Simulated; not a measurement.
Nudged elastic band run: FGe2H5

Input:

```yaml
crystal:
  periodic: [false, false, false]
  atoms:
    - { symbol: Ge, position_ang: [0.42348, 0.089544, 0.002839] }
    - { symbol: Ge, position_ang: [1.111075, -0.021208, 2.344439] }
    - { symbol: H, position_ang: [-0.115159, -0.268211, 3.243897] }
    - { symbol: H, position_ang: [2.127681, -1.162162, 2.540885] }
    - { symbol: H, position_ang: [1.770867, 1.314699, 2.748571] }
    - { symbol: H, position_ang: [1.604706, 0.220461, -0.984274] }
    - { symbol: H, position_ang: [-0.643076, 1.170286, -0.282891] }
    - { symbol: F, position_ang: [-0.343374, -1.449507, -0.370965] }
basis:
  gaussian: { orbitals: def2-SVP }
hamiltonian:
  xc: b3lyp
neb:
  order_check: false
  images: 9
  f_tol: 0.03
  max_iterations: 60
  final_atoms:
    - { symbol: Ge, position_ang: [-0.40262719, 0.24608108, -0.71257509] }
    - { symbol: Ge, position_ang: [1.1924874, 0.17195666, 2.2492003] }
    - { symbol: H, position_ang: [0.0453343, -0.36121292, 3.11646451] }
    - { symbol: H, position_ang: [2.06389831, -0.94810272, 1.67583896] }
    - { symbol: H, position_ang: [2.03497075, 1.21648155, 3.00523196] }
    - { symbol: H, position_ang: [0.51248844, 0.95397083, 1.05960532] }
    - { symbol: H, position_ang: [1.101935, -0.0434581, -1.22933723] }
    - { symbol: F, position_ang: [-0.61228703, -1.34181438, 0.07807228] }
  initial_path:
    images:
      - { positions_ang: [[0.42348, 0.089544, 0.002839], [1.111075, -0.021208, 2.344439], [-0.115159, -0.268211, 3.243897], [2.127681, -1.162162, 2.540885], [1.770867, 1.314699, 2.748571], [1.604706, 0.220461, -0.984274], [-0.643076, 1.170286, -0.282891], [-0.343374, -1.449507, -0.370965]] }
      - { positions_ang: [[0.34010855, 0.07431809, 0.00147206], [1.17315531, -0.01933382, 2.31098753], [-0.08764039, -0.30430372, 3.13145863], [2.20010949, -1.13194666, 2.57060335], [1.76531344, 1.33311301, 2.74134441], [1.63470002, 0.17869626, -0.77160253], [-0.65842196, 1.19309788, -0.32832807], [-0.43112445, -1.42973903, -0.41343437]] }
      - { positions_ang: [[0.25673709, 0.05909218, 0.00010511], [1.23523561, -0.01745965, 2.27753605], [-0.06012177, -0.34039645, 3.01902027], [2.27253798, -1.10173133, 2.60032171], [1.75975988, 1.35152703, 2.73411781], [1.66469404, 0.13693152, -0.55893106], [-0.67376792, 1.21590976, -0.37376514], [-0.51887491, -1.40997106, -0.45590374]] }
      - { positions_ang: [[0.17336564, 0.04386628, -0.00126183], [1.29731592, -0.01558547, 2.24408458], [-0.03260316, -0.37648917, 2.9065819], [2.34496647, -1.07151599, 2.63004006], [1.75420632, 1.36994104, 2.72689122], [1.69468806, 0.09516678, -0.3462596], [-0.68911389, 1.23872164, -0.41920222], [-0.60662536, -1.3902031, -0.49837312]] }
      - { positions_ang: [[0.08999419, 0.02864037, -0.00262877], [1.35939623, -0.01371129, 2.21063311], [-0.00508454, -0.4125819, 2.79414354], [2.41739495, -1.04130066, 2.65975841], [1.74865276, 1.38835506, 2.71966462], [1.72468208, 0.05340204, -0.13358813], [-0.70445985, 1.26153351, -0.46463929], [-0.69437582, -1.37043513, -0.54084249]] }
      - { positions_ang: [[0.00662273, 0.01341446, -0.00399571], [1.42147653, -0.01183711, 2.17718163], [0.02243407, -0.44867462, 2.68170517], [2.48982344, -1.01108532, 2.68947677], [1.74309921, 1.40676907, 2.71243803], [1.7546761, 0.01163729, 0.07908334], [-0.71980581, 1.28434539, -0.51007636], [-0.78212627, -1.35066716, -0.58331186]] }
      - { positions_ang: [[-0.07522725, 0.05994779, -0.14571159], [1.37567871, 0.02492164, 2.19158537], [0.02701412, -0.43118228, 2.76865704], [2.40463842, -0.9984888, 2.4867492], [1.80147352, 1.36871157, 2.77099682], [1.50623857, 0.200104, 0.27518773], [-0.35545765, 1.01878469, -0.65392854], [-0.74815842, -1.3488966, -0.45103503]] }
      - { positions_ang: [[-0.15707723, 0.10648111, -0.28742747], [1.32988088, 0.0616804, 2.2059891], [0.03159416, -0.41368994, 2.8556089], [2.31945339, -0.98589228, 2.28402164], [1.85984783, 1.33065406, 2.8295556], [1.25780104, 0.38857071, 0.47129213], [0.00889051, 0.753224, -0.79778071], [-0.71419058, -1.34712605, -0.3187582]] }
      - { positions_ang: [[-0.23892722, 0.15301443, -0.42914334], [1.28408306, 0.09843915, 2.22039283], [0.03617421, -0.3961976, 2.94256077], [2.23426836, -0.97329576, 2.08129408], [1.91822213, 1.29259656, 2.88811439], [1.00936351, 0.57703741, 0.66739652], [0.37323868, 0.4876633, -0.94163288], [-0.68022273, -1.34535549, -0.18648137]] }
      - { positions_ang: [[-0.3207772, 0.19954776, -0.57085922], [1.23828523, 0.13519791, 2.23479657], [0.04075426, -0.37870526, 3.02951264], [2.14908333, -0.96069924, 1.87856652], [1.97659644, 1.25453906, 2.94667317], [0.76092597, 0.76550412, 0.86350092], [0.73758684, 0.2221026, -1.08548506], [-0.64625488, -1.34358494, -0.05420455]] }
      - { positions_ang: [[-0.40262719, 0.24608108, -0.71257509], [1.1924874, 0.17195666, 2.2492003], [0.0453343, -0.36121292, 3.11646451], [2.06389831, -0.94810272, 1.67583896], [2.03497075, 1.21648155, 3.00523196], [0.51248844, 0.95397083, 1.05960532], [1.101935, -0.0434581, -1.22933723], [-0.61228703, -1.34181438, 0.07807228]] }
```

Run as:

```bash
$ dft run input.yaml --threads 2 --pin off --max-ram 3072MiB --backend cpu --events-out ev --progress --plain --runs-dir out
```

Output, in part (warnings, iteration lines, the closing report on the highest movable image, with atoms numbered from 0):

```
NEB end point (image 0): max|allowed force component| = 4.128e-3 eV/Å (the criterion of neb.relax_end_points is 1.000e-2)
NEB end point (image 10): max|allowed force component| = 2.091e-2 eV/Å (the criterion of neb.relax_end_points is 1.000e-2)
NEB iter   1: max|band force component| = 4.911e1 eV/Å  barrier→ = 19.0884 eV  barrier← = 18.0305 eV  Δτ_max = 0.2000 Å  (282 SCF iters)
NEB iter   2: max|band force component| = 2.125e1 eV/Å  barrier→ = 9.7666 eV  barrier← = 8.7087 eV  Δτ_max = 0.2000 Å  (261 SCF iters)
NEB iter   3: max|band force component| = 1.241e1 eV/Å  barrier→ = 5.2980 eV  barrier← = 4.2401 eV  Δτ_max = 0.1992 Å  (252 SCF iters)
NEB iter   4: max|band force component| = 6.034e0 eV/Å  barrier→ = 2.9380 eV  barrier← = 1.8802 eV  Δτ_max = 0.2000 Å  (248 SCF iters)
NEB iter   5: max|band force component| = 3.574e0 eV/Å  barrier→ = 2.1647 eV  barrier← = 1.1068 eV  Δτ_max = 0.1996 Å  (249 SCF iters)
NEB iter   6: max|band force component| = 1.590e0 eV/Å  barrier→ = 1.8959 eV  barrier← = 0.8380 eV  Δτ_max = 0.2000 Å  (254 SCF iters)
NEB iter   7: max|band force component| = 3.497e0 eV/Å  barrier→ = 1.9866 eV  barrier← = 0.9287 eV  Δτ_max = 0.1023 Å  (256 SCF iters)
NEB iter   8: max|band force component| = 1.341e0 eV/Å  barrier→ = 1.8676 eV  barrier← = 0.8097 eV  Δτ_max = 0.2000 Å  (247 SCF iters)
NEB iter   9: max|band force component| = 1.731e0 eV/Å  barrier→ = 1.9676 eV  barrier← = 0.9097 eV  Δτ_max = 0.1026 Å  (246 SCF iters)
NEB iter  10: max|band force component| = 1.016e0 eV/Å  barrier→ = 1.9473 eV  barrier← = 0.8894 eV  Δτ_max = 0.0999 Å  (236 SCF iters)
NEB iter  11: max|band force component| = 2.692e-1 eV/Å  barrier→ = 1.9381 eV  barrier← = 0.8802 eV  CI = image 4  Δτ_max = 0.0853 Å  (227 SCF iters)
NEB iter  12: max|band force component| = 1.597e-1 eV/Å  barrier→ = 1.9363 eV  barrier← = 0.8784 eV  CI = image 4  Δτ_max = 0.0490 Å  (227 SCF iters)
NEB iter  13: max|band force component| = 8.383e-2 eV/Å  barrier→ = 1.9361 eV  barrier← = 0.8782 eV  CI = image 4  Δτ_max = 0.0511 Å  (215 SCF iters)
NEB iter  14: max|band force component| = 4.217e-2 eV/Å  barrier→ = 1.9359 eV  barrier← = 0.8780 eV  CI = image 4  Δτ_max = 0.0511 Å  (224 SCF iters)
NEB iter  15: max|band force component| = 8.292e-2 eV/Å  barrier→ = 1.9357 eV  barrier← = 0.8778 eV  CI = image 4  Δτ_max = 0.0256 Å  (225 SCF iters)
NEB iter  16: max|band force component| = 6.776e-2 eV/Å  barrier→ = 1.9357 eV  barrier← = 0.8778 eV  CI = image 4  Δτ_max = 0.0257 Å  (213 SCF iters)
NEB iter  17: max|band force component| = 7.076e-2 eV/Å  barrier→ = 1.9357 eV  barrier← = 0.8778 eV  CI = image 4  Δτ_max = 0.0128 Å  (199 SCF iters)
NEB iter  18: max|band force component| = 1.893e-2 eV/Å  barrier→ = 1.9357 eV  barrier← = 0.8778 eV  CI = image 4  Δτ_max = 0.0000 Å  (429 SCF iters)
Total energy: -115819.86418702 eV, -4256.3015033492 hartree
Atom 0 at    -0.344927     0.165635     0.234932 Å, force    -0.001570    -0.002393    -0.000704 eV/Å
Atom 1 at     1.176676    -0.047223     2.227262 Å, force     0.001085    -0.000899    -0.000488 eV/Å
Atom 2 at     0.233244    -0.541694     3.353299 Å, force    -0.000152    -0.000339     0.001440 eV/Å
Atom 3 at     2.363818    -1.026265     2.149533 Å, force    -0.000726     0.000703     0.000325 eV/Å
Atom 4 at     1.606702     1.407704     2.476344 Å, force    -0.000351    -0.000641    -0.000742 eV/Å
Atom 5 at     1.403508     0.137683     0.295400 Å, force     0.000956     0.000665     0.000008 eV/Å
Atom 6 at     0.033124     1.178978    -0.889763 Å, force     0.000443     0.000964    -0.001226 eV/Å
Atom 7 at    -0.535946    -1.380916    -0.604507 Å, force     0.000314     0.001940     0.001387 eV/Å
Dipole moment:     0.185981     0.330209     0.409517 e Å
```

The forces met the threshold. A vibrational analysis at the climbing image gives one clearly imaginary mode, 537i cm⁻¹: a first-order saddle point. The orbitals stay closed-shell, which can raise the energy where a bond breaks towards radicals; this wasn't checked here.

Final band (atoms are numbered from 1 in the order of the input):

| image | path coordinate (Å) | energy (eV) | Ge1–Ge2 (Å) | Ge1–H6 (Å) | Ge2–H6 (Å) |
| --- | --- | --- | --- | --- | --- |
| 0 | 0.00 | 0.00 | 2.44 | 1.54 | 3.37 |
| 1 | 0.60 | 0.04 | 2.44 | 1.54 | 3.22 |
| 2 | 1.19 | 0.32 | 2.43 | 1.54 | 2.85 |
| 3 | 1.79 | 1.17 | 2.42 | 1.56 | 2.39 |
| 4 | 2.38 | 1.94 | 2.52 | 1.75 | 1.95 |
| 5 | 2.98 | 1.45 | 2.89 | 1.98 | 1.63 |
| 6 | 3.57 | 1.17 | 3.35 | 2.17 | 1.56 |
| 7 | 4.16 | 1.13 | 3.57 | 2.23 | 1.56 |
| 8 | 4.75 | 1.10 | 3.58 | 2.21 | 1.56 |
| 9 | 5.34 | 1.07 | 3.49 | 2.18 | 1.57 |
| 10 | 5.94 | 1.06 | 3.36 | 2.12 | 1.58 |

The run took 6.3 min on 2 threads of Arm Neoverse V2, with other jobs on the host, peak memory 0.26 GiB.
